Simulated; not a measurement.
Relaxation of C3H10Ge (drawn as C[CH2][GeH2][CH3]). Method: PBE0/def2-TZVP, restricted.

Input:
```yaml
crystal:
  periodic: [false, false, false]
  atoms:
    - { symbol: Ge, position_ang: [-0.4218, 1.1195, 0.0185] }
    - { symbol: C, position_ang: [1.0817, 0.0722, 0.6851] }
    - { symbol: C, position_ang: [1.4791, -0.9968, -0.3223] }
    - { symbol: C, position_ang: [-1.9832, -0.0216, -0.1859] }
    - { symbol: H, position_ang: [-0.7447, 2.2473, 1.031] }
    - { symbol: H, position_ang: [-0.0527, 1.7437, -1.3512] }
    - { symbol: H, position_ang: [1.9411, 0.7517, 0.8652] }
    - { symbol: H, position_ang: [0.793, -0.4059, 1.6447] }
    - { symbol: H, position_ang: [1.7622, -0.5273, -1.2883] }
    - { symbol: H, position_ang: [2.3487, -1.5679, 0.0654] }
    - { symbol: H, position_ang: [0.6367, -1.701, -0.488] }
    - { symbol: H, position_ang: [-2.8473, 0.5914, -0.5144] }
    - { symbol: H, position_ang: [-2.218, -0.5027, 0.7856] }
    - { symbol: H, position_ang: [-1.7748, -0.8026, -0.9454] }
basis:
  gaussian: { orbitals: def2-TZVP }
hamiltonian:
  xc: pbe0
magnetization:
  spin_polarized: false
relax:
  f_tol: 0.004
  max_steps: 150
  escape_saddle: false
```

Output:

```
[...]
integrals: 0.13 GiB planned
1381 factors; their error is unknown
mean field: 1.24 GiB planned
mean field evaluation 1: about -59770.8911 eV, gradient 7.2e1 eV
mean field evaluation 2: about -59763.6637 eV, gradient 8.7e1 eV
mean field evaluation 4: about -59782.2706 eV, gradient 3.0e0 eV
mean field evaluation 8: about -59782.2932 eV, gradient 2.8e-2 eV
mean field evaluation 16: about -59782.5448 eV, gradient 5.9e-5 eV
mean field -59782.54482582 eV, -2196.9680002848 hartree, gradient 5.9e-5 eV, S^2 0.000000; 0 other end points of the search recorded, 0 dependent functions left out
the calculation of the forces begins
reference -59782.54486040 eV, -2196.9680015554 hartree; 30, 30 occupied and 171, 171 virtual orbitals, 1381 factors
relax step   1: F+E_penalty+E_count = -59782.54482582 eV  Δ(F+E_penalty+E_count) = +0.000e0 eV  max|allowed force component| = 5.640e-1 eV/Å  Δτ_max = 0.0000 Å  (27 SCF iters, accepted)
these checks for a lower state are left out or cut short: starts, cluster_reference, orbital_swaps, neighbouring_geometries, increment
integrals: 0.13 GiB planned
1381 factors; their error is unknown
mean field: 1.24 GiB planned
mean field -59782.61210450 eV, -2196.9704727305 hartree, gradient 2.4e-5 eV, S^2 0.000000; 0 other end points of the search recorded, 0 dependent functions left out
the calculation of the forces begins
reference -59782.61213906 eV, -2196.9704740006 hartree; 30, 30 occupied and 171, 171 virtual orbitals, 1381 factors
relax step   2: F+E_penalty+E_count = -59782.61210450 eV  Δ(F+E_penalty+E_count) = -6.728e-2 eV  max|allowed force component| = 1.977e-1 eV/Å  Δτ_max = 0.0935 Å  (29 SCF iters, accepted)
these checks for a lower state are left out or cut short: starts, cluster_reference, orbital_swaps, neighbouring_geometries, increment
integrals: 0.13 GiB planned
1381 factors; their error is unknown
mean field: 1.23 GiB planned
mean field -59782.61885678 eV, -2196.9707208723 hartree, gradient 2.3e-5 eV, S^2 0.000000; 0 other end points of the search recorded, 0 dependent functions left out
the calculation of the forces begins
reference -59782.61889129 eV, -2196.9707221404 hartree; 30, 30 occupied and 171, 171 virtual orbitals, 1381 factors
relax step   3: F+E_penalty+E_count = -59782.61885678 eV  Δ(F+E_penalty+E_count) = -6.752e-3 eV  max|allowed force component| = 7.204e-2 eV/Å  Δτ_max = 0.0321 Å  (29 SCF iters, accepted)
these checks for a lower state are left out or cut short: starts, cluster_reference, orbital_swaps, neighbouring_geometries, increment
integrals: 0.13 GiB planned
1381 factors; their error is unknown
mean field: 1.24 GiB planned
mean field evaluation 32: about -59782.3665 eV, gradient 5.4e-1 eV
mean field -59782.61933050 eV, -2196.9707382809 hartree, gradient 2.3e-5 eV, S^2 0.000000; 0 other end points of the search recorded, 0 dependent functions left out
the calculation of the forces begins
reference -59782.61936502 eV, -2196.9707395496 hartree; 30, 30 occupied and 171, 171 virtual orbitals, 1381 factors
relax step   4: F+E_penalty+E_count = -59782.61933050 eV  Δ(F+E_penalty+E_count) = -4.737e-4 eV  max|allowed force component| = 3.547e-2 eV/Å  Δτ_max = 0.0061 Å  (30 SCF iters, accepted)
these checks for a lower state are left out or cut short: starts, cluster_reference, orbital_swaps, neighbouring_geometries, increment
integrals: 0.13 GiB planned
1381 factors; their error is unknown
mean field: 1.24 GiB planned
mean field -59782.61954386 eV, -2196.9707461220 hartree, gradient 2.3e-5 eV, S^2 0.000000; 0 other end points of the search recorded, 0 dependent functions left out
the calculation of the forces begins
reference -59782.61957841 eV, -2196.9707473917 hartree; 30, 30 occupied and 171, 171 virtual orbitals, 1381 factors
relax step   5: F+E_penalty+E_count = -59782.61954386 eV  Δ(F+E_penalty+E_count) = -2.134e-4 eV  max|allowed force component| = 9.625e-3 eV/Å  Δτ_max = 0.0117 Å  (29 SCF iters, accepted)
these checks for a lower state are left out or cut short: starts, cluster_reference, orbital_swaps, neighbouring_geometries, increment
integrals: 0.13 GiB planned
1381 factors; their error is unknown
mean field: 1.24 GiB planned
mean field -59782.61957475 eV, -2196.9707472571 hartree, gradient 2.3e-5 eV, S^2 0.000000; 0 other end points of the search recorded, 0 dependent functions left out
the calculation of the forces begins
reference -59782.61960931 eV, -2196.9707485270 hartree; 30, 30 occupied and 171, 171 virtual orbitals, 1381 factors
relax step   6: F+E_penalty+E_count = -59782.61957475 eV  Δ(F+E_penalty+E_count) = -3.089e-5 eV  max|allowed force component| = 9.866e-4 eV/Å  Δτ_max = 0.0053 Å  (31 SCF iters, accepted)
these checks for a lower state are left out or cut short: starts, cluster_reference, orbital_swaps, neighbouring_geometries, increment
integrals: 0.13 GiB planned
1381 factors; their error is unknown
mean field: 1.24 GiB planned
mean field -59782.61959321 eV, -2196.9707479355 hartree, gradient 2.3e-5 eV, S^2 0.000000; 0 other end points of the search recorded, 0 dependent functions left out
the calculation of the forces begins
reference -59782.61962777 eV, -2196.9707492056 hartree; 30, 30 occupied and 171, 171 virtual orbitals, 1381 factors
relax step   7: F+E_penalty+E_count = -59782.61959321 eV  Δ(F+E_penalty+E_count) = -1.846e-5 eV  max|allowed force component| = 4.002e-3 eV/Å  Δτ_max = 0.0075 Å  (29 SCF iters, accepted)
these checks for a lower state are left out or cut short: starts, cluster_reference, orbital_swaps, neighbouring_geometries, increment
integrals: 0.13 GiB planned
1381 factors; their error is unknown
mean field: 1.24 GiB planned
mean field evaluation 64: about -59782.6196 eV, gradient 4.3e-3 eV
mean field -59782.61959801 eV, -2196.9707481119 hartree, gradient 2.3e-5 eV, S^2 0.000000; 0 other end points of the search recorded, 0 dependent functions left out
the calculation of the forces begins
reference -59782.61963257 eV, -2196.9707493819 hartree; 30, 30 occupied and 171, 171 virtual orbitals, 1381 factors
relax step   8: F+E_penalty+E_count = -59782.61959801 eV  Δ(F+E_penalty+E_count) = -4.801e-6 eV  max|allowed force component| = 2.580e-3 eV/Å  Δτ_max = 0.0041 Å  (31 SCF iters, accepted)
integrals: 0.13 GiB planned
1381 factors; their error is unknown
mean field: 1.24 GiB planned
mean field -59782.61959801 eV, -2196.9707481119 hartree, gradient 2.3e-5 eV, S^2 0.000000; 1 other end points of the search recorded, 0 dependent functions left out
the calculation of the forces begins
reference -59782.61963257 eV, -2196.9707493819 hartree; 30, 30 occupied and 171, 171 virtual orbitals, 1381 factors
Total energy: -59782.61963257 eV, -2196.9707493819 hartree
Atom 0 at    -0.439078     1.121786     0.039717 Å, force     0.000073    -0.001247    -0.001945 eV/Å
Atom 1 at     1.098424     0.068359     0.660381 Å, force    -0.000994     0.002580     0.000143 eV/Å
Atom 2 at     1.525199    -1.021919    -0.313338 Å, force    -0.000533     0.000435    -0.001498 eV/Å
Atom 3 at    -2.023606    -0.003820    -0.191680 Å, force    -0.000453     0.001569     0.000951 eV/Å
Atom 4 at    -0.748270     2.240758     1.058226 Å, force    -0.000590     0.000174     0.001852 eV/Å
Atom 5 at    -0.085524     1.788836    -1.309079 Å, force     0.001010    -0.001140    -0.000091 eV/Å
Atom 6 at     1.922184     0.763771     0.844475 Å, force     0.000799    -0.000209     0.000500 eV/Å
Atom 7 at     0.835715    -0.362326     1.631394 Å, force     0.000026    -0.000087     0.000177 eV/Å
Atom 8 at     1.804995    -0.604609    -1.284435 Å, force    -0.000108    -0.000310    -0.000218 eV/Å
Atom 9 at     2.387163    -1.580792     0.062113 Å, force    -0.000166    -0.000261     0.000373 eV/Å
Atom 10 at     0.723222    -1.744016    -0.488533 Å, force     0.000252    -0.000590     0.000252 eV/Å
Atom 11 at    -2.868903     0.595712    -0.532176 Å, force    -0.000070    -0.000285    -0.000142 eV/Å
Atom 12 at    -2.294722    -0.477188     0.753544 Å, force     0.000377    -0.000639    -0.000170 eV/Å
Atom 13 at    -1.836799    -0.784551    -0.930608 Å, force     0.000376     0.000011    -0.000183 eV/Å
Dipole moment:     0.016968    -0.151907     0.039415 e Å
```

Vibrations at the relaxed geometry, end of the output:

```
Atom 6 at     1.922184     0.763771     0.844475 Å, force     0.000801    -0.000214     0.000506 eV/Å
Atom 7 at     0.835715    -0.362326     1.631394 Å, force     0.000019    -0.000090     0.000172 eV/Å
Atom 8 at     1.804995    -0.604609    -1.284435 Å, force    -0.000105    -0.000307    -0.000217 eV/Å
Atom 9 at     2.387163    -1.580792     0.062113 Å, force    -0.000165    -0.000259     0.000374 eV/Å
Atom 10 at     0.723222    -1.744016    -0.488533 Å, force     0.000253    -0.000584     0.000242 eV/Å
Atom 11 at    -2.868903     0.595712    -0.532176 Å, force    -0.000072    -0.000285    -0.000141 eV/Å
Atom 12 at    -2.294722    -0.477188     0.753544 Å, force     0.000370    -0.000629    -0.000165 eV/Å
Atom 13 at    -1.836799    -0.784551    -0.930608 Å, force     0.000384     0.000005    -0.000176 eV/Å
Dipole moment:     0.016967    -0.151906     0.039415 e Å
Vibrations: 63.18 129.23 148.02 218.43 252.83 434.39 557.99 595.29 618.95 660.84 750.42 840.52 859.71 877.95 982.17 985.30 1057.76 1250.44 1261.67 1263.30 1406.65 1452.54 1457.11 1460.03 1492.57 1497.91 2115.17 2121.24 3039.45 3055.18 3061.57 3093.91 3105.01 3118.78 3149.87 3152.59 cm⁻¹, zero-point energy 3.198045 eV
```

Outcome: the intended bonds are there; minimum. Another start of this set ends 9.38 kcal/mol lower at this level ([CH3][GeH]([CH3])[CH3]; C3v). Bonds are judged by distance (1.2 times the sum of covalent radii, 1.32 for bridging hydrogen, 1.5 where pieces are held stiffly; atoms across a flat four-ring of two O, N, S or halogen bridges, and doubly bridged s-block atoms, are not joined).
